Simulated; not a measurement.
Exchange energies: the exact (Fock) value of the Kohn-Sham orbitals and density-functional approximations, as 100 (|E| - |E exact|)/|E exact|, negative where the magnitude is too small. Species: Cs [Xe] 6s1; Es87+ [Ne] 3s2; Ru16+ [Ar] 3d10; Cu [Ar] 3d10 4s1. All-electron calculation, non-relativistic Kohn-Sham, exchange-only B88, spin-polarised, spherical densities, point nucleus. Program: a radial shooting solver on a logarithmic mesh with Libxc functionals. Every spin shell is full or empty, so the densities are truly spherical. Functionals are evaluated on that one density, not self-consistently.

| functional | Cs | Es87+ | Ru16+ | Cu |
|---|---|---|---|---|
| exact (hartree) | -184.005 | -177.976 | -117.883 | -65.5031 |
| LDA | -4.69 | -7.52 | -5.64 | -5.61 |
| B88 | +0.01 | -0.03 | -0.14 | +0.57 |
| PBE | -0.43 | -0.59 | -0.65 | +0.08 |
| PBEsol | -2.21 | -3.34 | -2.67 | -2.25 |
| RPBE | -0.26 | -0.07 | -0.35 | +0.39 |
| PW91 | -0.01 | -0.17 | -0.23 | +0.52 |
| PW86 | -0.24 | +0.28 | -0.31 | +0.70 |
| AM05 | -4.39 | -6.59 | -5.12 | -5.06 |
| B86b | -0.02 | +0.01 | -0.19 | +0.60 |
| G96 | +0.35 | +0.15 | +0.19 | +0.78 |
| TPSS | -0.33 | +0.02 | -0.35 | +0.48 |
| revTPSS | -0.94 | -0.78 | -1.01 | -0.27 |
| MS2 | -0.62 | -0.16 | -0.68 | +0.10 |
| MVS | +0.05 | -0.51 | -0.04 | +0.33 |

Time and hardware: 4 timed runs behind this needed 0.14 to 0.34 s of wall time each, on one thread (processor not recorded).
